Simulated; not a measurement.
**Nudged elastic band run: CH4BNSi**

The input (input.yaml):

```yaml
crystal:
  periodic: [false, false, false]
  atoms:
    - { symbol: B, position_ang: [0.172165, 2.132009, 0.158979] }
    - { symbol: C, position_ang: [0.099845, 0.662186, 0.017848] }
    - { symbol: "N", position_ang: [0.007284, -0.532668, -0.073683] }
    - { symbol: Si, position_ang: [0.184628, -2.232241, -0.422033] }
    - { symbol: H, position_ang: [-0.409879, 2.825158, -0.649041] }
    - { symbol: H, position_ang: [0.802689, 2.599053, 1.084434] }
    - { symbol: H, position_ang: [0.275791, -2.859387, 0.947922] }
    - { symbol: H, position_ang: [-1.132523, -2.59412, -1.064426] }
basis:
  gaussian: { orbitals: def2-SVP }
hamiltonian:
  xc: pbe
neb:
  order_check: false
  images: 5
  f_tol: 0.2
  max_iterations: 60
  final_atoms:
    - { symbol: B, position_ang: [-0.40913188, 0.94857413, -0.63012894] }
    - { symbol: C, position_ang: [0.33406802, 0.47154064, 0.52666437] }
    - { symbol: "N", position_ang: [0.37413671, -0.94828729, 0.57576999] }
    - { symbol: Si, position_ang: [-0.4160167, -1.85473359, -0.66770065] }
    - { symbol: H, position_ang: [-0.78018104, 1.94607992, -1.20114113] }
    - { symbol: H, position_ang: [0.84599718, 1.0208502, 1.33159935] }
    - { symbol: H, position_ang: [0.87493696, -1.39779718, 1.35361969] }
    - { symbol: H, position_ang: [-0.82380926, -0.18623685, -1.28868269] }
  initial_path:
    images:
      - { positions_ang: [[0.172165, 2.132009, 0.158979], [0.099845, 0.662186, 0.017848], [0.007284, -0.532668, -0.073683], [0.184628, -2.232241, -0.422033], [-0.409879, 2.825158, -0.649041], [0.802689, 2.599053, 1.084434], [0.275791, -2.859387, 0.947922], [-1.132523, -2.59412, -1.064426]] }
      - { positions_ang: [[0.03780195, 2.00893334, -0.02818975], [0.17541503, 0.70442809, 0.15341191], [0.1273487, -0.55058685, 0.12549101], [0.04899732, -2.1152898, -0.35746795], [-0.48186496, 2.7689871, -0.76702936], [0.83864984, 2.14649253, 1.13611713], [0.37354321, -2.52459844, 0.90789727], [-1.11989108, -2.43837597, -1.17023026]] }
      - { positions_ang: [[-0.09656109, 1.88585768, -0.21535849], [0.25098505, 0.74667019, 0.28897581], [0.2474134, -0.56850569, 0.32466502], [-0.08663336, -1.9983386, -0.2929029], [-0.55385093, 2.71281619, -0.88501772], [0.87461067, 1.69393207, 1.18780026], [0.47129542, -2.18980989, 0.86787254], [-1.10725917, -2.28263195, -1.27603451]] }
      - { positions_ang: [[-0.23092414, 1.76278203, -0.40252724], [0.32655508, 0.78891228, 0.42453972], [0.3674781, -0.58642454, 0.52383903], [-0.22226404, -1.8813874, -0.22833785], [-0.62583689, 2.65664529, -1.00300609], [0.91057151, 1.2413716, 1.23948338], [0.56904763, -1.85502133, 0.82784781], [-1.09462725, -2.12688792, -1.38183877]] }
      - { positions_ang: [[-0.29032672, 1.49137939, -0.47839447], [0.3290594, 0.68312174, 0.45858127], [0.36969764, -0.70704546, 0.54114935], [-0.28684826, -1.8725028, -0.37479211], [-0.67728494, 2.41979016, -1.0690511], [0.88904673, 1.16786447, 1.27018871], [0.67101074, -1.70261328, 1.0031051], [-1.00435459, -1.48000423, -1.35078674]] }
      - { positions_ang: [[-0.3497293, 1.21997676, -0.5542617], [0.33156371, 0.57733119, 0.49262282], [0.37191717, -0.82766637, 0.55845967], [-0.35143248, -1.86361819, -0.52124638], [-0.72873299, 2.18293504, -1.13509611], [0.86752196, 1.09435734, 1.30089403], [0.77297385, -1.55020523, 1.1783624], [-0.91408193, -0.83312054, -1.31973471]] }
      - { positions_ang: [[-0.40913188, 0.94857413, -0.63012894], [0.33406802, 0.47154064, 0.52666437], [0.37413671, -0.94828729, 0.57576999], [-0.4160167, -1.85473359, -0.66770065], [-0.78018104, 1.94607992, -1.20114113], [0.84599718, 1.0208502, 1.33159935], [0.87493696, -1.39779718, 1.35361969], [-0.82380926, -0.18623685, -1.28868269]] }
```

Launched with:

```bash
$ dft run input.yaml --threads 1 --pin off --max-ram 2048MiB --backend cpu --events-out ev --progress --plain --runs-dir out
```

Output, in part (warnings, iteration lines):

```
NEB end point (image 0): max|allowed force component| = 8.633e-3 eV/Å (the criterion of neb.relax_end_points is 4.000e-2)
NEB end point (image 6): max|allowed force component| = 1.107e-2 eV/Å (the criterion of neb.relax_end_points is 4.000e-2)
NEB iter   1: max|band force component| = 7.783e0 eV/Å  barrier→ = 5.0101 eV  barrier← = 4.3788 eV  Δτ_max = 0.1953 Å  (240 SCF iters)
NEB iter   2: max|band force component| = 3.675e0 eV/Å  barrier→ = 4.1323 eV  barrier← = 3.5010 eV  Δτ_max = 0.2000 Å  (167 SCF iters)
NEB iter   3: max|band force component| = 1.959e0 eV/Å  barrier→ = 3.8032 eV  barrier← = 3.1719 eV  Δτ_max = 0.1954 Å  (161 SCF iters)
NEB iter   4: max|band force component| = 1.358e0 eV/Å  barrier→ = 3.7004 eV  barrier← = 3.0691 eV  Δτ_max = 0.1966 Å  (161 SCF iters)
NEB iter   5: max|band force component| = 8.473e-1 eV/Å  barrier→ = 3.4753 eV  barrier← = 2.8440 eV  Δτ_max = 0.2000 Å  (168 SCF iters)
NEB iter   6: max|band force component| = 1.343e0 eV/Å  barrier→ = 3.0318 eV  barrier← = 2.4005 eV  Δτ_max = 0.0991 Å  (162 SCF iters)
NEB iter   7: max|band force component| = 1.287e0 eV/Å  barrier→ = 2.7304 eV  barrier← = 2.0992 eV  Δτ_max = 0.1019 Å  (159 SCF iters)
NEB iter   8: max|band force component| = 1.413e0 eV/Å  barrier→ = 2.3824 eV  barrier← = 1.7512 eV  Δτ_max = 0.0499 Å  (160 SCF iters)
NEB iter   9: max|band force component| = 1.271e0 eV/Å  barrier→ = 2.2610 eV  barrier← = 1.6297 eV  Δτ_max = 0.0501 Å  (156 SCF iters)
NEB iter  10: max|band force component| = 1.259e0 eV/Å  barrier→ = 2.1843 eV  barrier← = 1.5530 eV  Δτ_max = 0.0503 Å  (156 SCF iters)
NEB iter  11: max|band force component| = 1.421e0 eV/Å  barrier→ = 2.1397 eV  barrier← = 1.5084 eV  Δτ_max = 0.1003 Å  (154 SCF iters)
NEB iter  12: max|band force component| = 1.852e0 eV/Å  barrier→ = 2.1101 eV  barrier← = 1.4788 eV  Δτ_max = 0.2000 Å  (156 SCF iters)
NEB iter  13: max|band force component| = 2.097e0 eV/Å  barrier→ = 2.1583 eV  barrier← = 1.5271 eV  Δτ_max = 0.0998 Å  (174 SCF iters)
NEB iter  14: max|band force component| = 1.969e0 eV/Å  barrier→ = 2.2440 eV  barrier← = 1.6127 eV  Δτ_max = 0.1000 Å  (153 SCF iters)
NEB iter  15: max|band force component| = 1.667e0 eV/Å  barrier→ = 2.3058 eV  barrier← = 1.6745 eV  Δτ_max = 0.0998 Å  (161 SCF iters)
NEB iter  16: max|band force component| = 1.051e0 eV/Å  barrier→ = 2.2158 eV  barrier← = 1.5845 eV  Δτ_max = 0.1027 Å  (156 SCF iters)
NEB iter  17: max|band force component| = 8.534e-1 eV/Å  barrier→ = 2.1074 eV  barrier← = 1.4761 eV  Δτ_max = 0.1002 Å  (162 SCF iters)
NEB iter  18: max|band force component| = 6.888e-1 eV/Å  barrier→ = 1.9995 eV  barrier← = 1.3682 eV  Δτ_max = 0.0997 Å  (151 SCF iters)
NEB iter  19: max|band force component| = 7.109e-1 eV/Å  barrier→ = 1.9845 eV  barrier← = 1.3533 eV  CI = image 4  Δτ_max = 0.0994 Å  (153 SCF iters)
NEB iter  20: max|band force component| = 9.249e-1 eV/Å  barrier→ = 2.0033 eV  barrier← = 1.3720 eV  CI = image 4  Δτ_max = 0.1961 Å  (154 SCF iters)
NEB iter  21: max|band force component| = 1.010e0 eV/Å  barrier→ = 2.0000 eV  barrier← = 1.3688 eV  CI = image 4  Δτ_max = 0.1952 Å  (158 SCF iters)
NEB iter  22: max|band force component| = 1.049e0 eV/Å  barrier→ = 1.9700 eV  barrier← = 1.3387 eV  CI = image 4  Δτ_max = 0.1979 Å  (159 SCF iters)
NEB iter  23: max|band force component| = 1.199e0 eV/Å  barrier→ = 1.9443 eV  barrier← = 1.3130 eV  CI = image 4  Δτ_max = 0.1930 Å  (163 SCF iters)
NEB iter  24: max|band force component| = 1.673e0 eV/Å  barrier→ = 1.9276 eV  barrier← = 1.2963 eV  CI = image 4  Δτ_max = 0.2000 Å  (157 SCF iters)
NEB iter  25: max|band force component| = 2.149e0 eV/Å  barrier→ = 1.9680 eV  barrier← = 1.3367 eV  CI = image 4  Δτ_max = 0.2000 Å  (159 SCF iters)
NEB iter  26: max|band force component| = 2.693e0 eV/Å  barrier→ = 2.3832 eV  barrier← = 1.7519 eV  CI = image 4  Δτ_max = 0.1986 Å  (167 SCF iters)
NEB iter  27: max|band force component| = 2.785e0 eV/Å  barrier→ = 2.7575 eV  barrier← = 2.1262 eV  CI = image 4  Δτ_max = 0.1998 Å  (160 SCF iters)
NEB iter  28: max|band force component| = 3.874e0 eV/Å  barrier→ = 3.2392 eV  barrier← = 2.6079 eV  CI = image 4  Δτ_max = 0.1992 Å  (158 SCF iters)
NEB iter  29: max|band force component| = 3.587e0 eV/Å  barrier→ = 3.1300 eV  barrier← = 2.4987 eV  CI = image 4  Δτ_max = 0.2000 Å  (161 SCF iters)
NEB iter  30: max|band force component| = 2.964e0 eV/Å  barrier→ = 2.8479 eV  barrier← = 2.2166 eV  CI = image 4  Δτ_max = 0.2000 Å  (167 SCF iters)
NEB iter  31: max|band force component| = 2.520e0 eV/Å  barrier→ = 2.7707 eV  barrier← = 2.1394 eV  CI = image 4  Δτ_max = 0.2000 Å  (152 SCF iters)
NEB iter  32: max|band force component| = 1.937e0 eV/Å  barrier→ = 2.5244 eV  barrier← = 1.8931 eV  CI = image 4  Δτ_max = 0.2000 Å  (162 SCF iters)
NEB iter  33: max|band force component| = 2.030e0 eV/Å  barrier→ = 2.9006 eV  barrier← = 2.2693 eV  CI = image 4  Δτ_max = 0.0988 Å  (162 SCF iters)
NEB iter  34: max|band force component| = 2.242e0 eV/Å  barrier→ = 3.1884 eV  barrier← = 2.5571 eV  CI = image 4  Δτ_max = 0.2000 Å  (157 SCF iters)
NEB iter  35: max|band force component| = 2.413e0 eV/Å  barrier→ = 2.6884 eV  barrier← = 2.0571 eV  CI = image 4  Δτ_max = 0.1998 Å  (158 SCF iters)
NEB iter  36: max|band force component| = 2.734e0 eV/Å  barrier→ = 2.4837 eV  barrier← = 1.8525 eV  CI = image 4  Δτ_max = 0.1984 Å  (159 SCF iters)
NEB iter  37: max|band force component| = 2.974e0 eV/Å  barrier→ = 2.0120 eV  barrier← = 1.3808 eV  CI = image 4  Δτ_max = 0.1967 Å  (158 SCF iters)
NEB iter  38: max|band force component| = 2.693e0 eV/Å  barrier→ = 1.5515 eV  barrier← = 0.9202 eV  CI = image 4  Δτ_max = 0.1965 Å  (154 SCF iters)
NEB iter  39: max|band force component| = 2.542e0 eV/Å  barrier→ = 1.4183 eV  barrier← = 0.7870 eV  CI = image 5  Δτ_max = 0.2000 Å  (160 SCF iters)
NEB iter  40: max|band force component| = 1.346e0 eV/Å  barrier→ = 1.4629 eV  barrier← = 0.8317 eV  CI = image 5  Δτ_max = 0.1996 Å  (174 SCF iters)
NEB iter  41: max|band force component| = 1.214e0 eV/Å  barrier→ = 1.5371 eV  barrier← = 0.9058 eV  CI = image 5  Δτ_max = 0.1990 Å  (163 SCF iters)
NEB iter  42: max|band force component| = 1.467e0 eV/Å  barrier→ = 1.6839 eV  barrier← = 1.0526 eV  CI = image 5  Δτ_max = 0.2000 Å  (162 SCF iters)
NEB iter  43: max|band force component| = 1.152e0 eV/Å  barrier→ = 1.8385 eV  barrier← = 1.2073 eV  CI = image 5  Δτ_max = 0.1821 Å  (157 SCF iters)
NEB iter  44: max|band force component| = 1.689e0 eV/Å  barrier→ = 2.0793 eV  barrier← = 1.4481 eV  CI = image 5  Δτ_max = 0.1989 Å  (156 SCF iters)
NEB iter  45: max|band force component| = 8.930e-1 eV/Å  barrier→ = 2.2259 eV  barrier← = 1.5946 eV  CI = image 5  Δτ_max = 0.1434 Å  (162 SCF iters)
NEB iter  46: max|band force component| = 9.810e-1 eV/Å  barrier→ = 2.2891 eV  barrier← = 1.6579 eV  CI = image 5  Δτ_max = 0.2000 Å  (155 SCF iters)
NEB iter  47: max|band force component| = 2.816e0 eV/Å  barrier→ = 2.5830 eV  barrier← = 1.9518 eV  CI = image 5  Δτ_max = 0.1000 Å  (169 SCF iters)
NEB iter  48: max|band force component| = 2.923e0 eV/Å  barrier→ = 2.6771 eV  barrier← = 2.0459 eV  CI = image 5  Δτ_max = 0.1970 Å  (155 SCF iters)
NEB iter  49: max|band force component| = 2.403e0 eV/Å  barrier→ = 2.8753 eV  barrier← = 2.2441 eV  CI = image 5  Δτ_max = 0.1977 Å  (161 SCF iters)
NEB iter  50: max|band force component| = 1.957e0 eV/Å  barrier→ = 2.9830 eV  barrier← = 2.3517 eV  CI = image 5  Δτ_max = 0.1975 Å  (158 SCF iters)
NEB iter  51: max|band force component| = 1.671e0 eV/Å  barrier→ = 2.8690 eV  barrier← = 2.2377 eV  CI = image 5  Δτ_max = 0.1975 Å  (158 SCF iters)
NEB iter  52: max|band force component| = 1.666e0 eV/Å  barrier→ = 2.6927 eV  barrier← = 2.0614 eV  CI = image 5  Δτ_max = 0.2000 Å  (156 SCF iters)
NEB iter  53: max|band force component| = 1.231e0 eV/Å  barrier→ = 2.4871 eV  barrier← = 1.8559 eV  CI = image 5  Δτ_max = 0.1987 Å  (157 SCF iters)
NEB iter  54: max|band force component| = 1.069e0 eV/Å  barrier→ = 2.4089 eV  barrier← = 1.7777 eV  CI = image 5  Δτ_max = 0.2000 Å  (151 SCF iters)
NEB iter  55: max|band force component| = 1.075e0 eV/Å  barrier→ = 2.3086 eV  barrier← = 1.6773 eV  CI = image 5  Δτ_max = 0.2000 Å  (163 SCF iters)
NEB iter  56: max|band force component| = 1.934e0 eV/Å  barrier→ = 2.1874 eV  barrier← = 1.5561 eV  CI = image 5  Δτ_max = 0.1007 Å  (166 SCF iters)
NEB iter  57: max|band force component| = 1.458e0 eV/Å  barrier→ = 2.0593 eV  barrier← = 1.4280 eV  CI = image 5  Δτ_max = 0.1005 Å  (162 SCF iters)
NEB iter  58: max|band force component| = 1.306e0 eV/Å  barrier→ = 2.0103 eV  barrier← = 1.3790 eV  CI = image 5  Δτ_max = 0.0502 Å  (152 SCF iters)
NEB iter  59: max|band force component| = 1.051e0 eV/Å  barrier→ = 2.0124 eV  barrier← = 1.3811 eV  CI = image 5  Δτ_max = 0.1017 Å  (157 SCF iters)
NEB iter  60: max|band force component| = 4.125e0 eV/Å  barrier→ = 2.4287 eV  barrier← = 1.7974 eV  CI = image 1  Δτ_max = 0.2000 Å  (156 SCF iters)
Error: NEB band did not converge after 60 iterations: max|band force component| = 4.13e0 eV/Å (threshold 2.0e-1); raise `neb.max_iterations` in a new run, which can start from the last band evaluated (`neb.initial_path`, with `crystal.atoms` and `neb.final_atoms` set to its first and last images), …
```

It did not converge within its limit. The band didn't meet its force threshold, so its energies are provisional: the largest band force was still 4.13 eV/Å, and over the last iterations the top moved between 2.01 and 2.43 eV. Neighbouring images lie up to 4.2 Å apart, so the band is torn or far too coarse. The orbitals stay closed-shell, which can raise the energy where a bond breaks towards radicals; this wasn't checked here.

Final band (atoms are numbered from 1 in the order of the input):

| image | path coordinate (Å) | energy (kJ/mol) | B1–H6 (Å) | Si4–H7 (Å) | C2–H6 (Å) |
| --- | --- | --- | --- | --- | --- |
| 0 | 0.00 | 0.0 | 1.21 | 1.51 | 2.32 |
| 1 | 2.42 | 234.3 | 1.30 | 1.50 | 1.69 |
| 2 | 4.85 | 148.4 | 2.50 | 1.48 | 1.17 |
| 3 | 7.47 | 99.1 | 2.55 | 1.51 | 1.10 |
| 4 | 10.09 | 75.1 | 2.52 | 1.55 | 1.10 |
| 5 | 12.69 | 185.2 | 2.50 | 1.69 | 1.09 |
| 6 | 16.87 | 60.9 | 2.33 | 2.44 | 1.10 |

Time of the run: 21 min on 1 thread of AMD EPYC (Zen 3), on a shared host, peak memory 0.13 GiB.
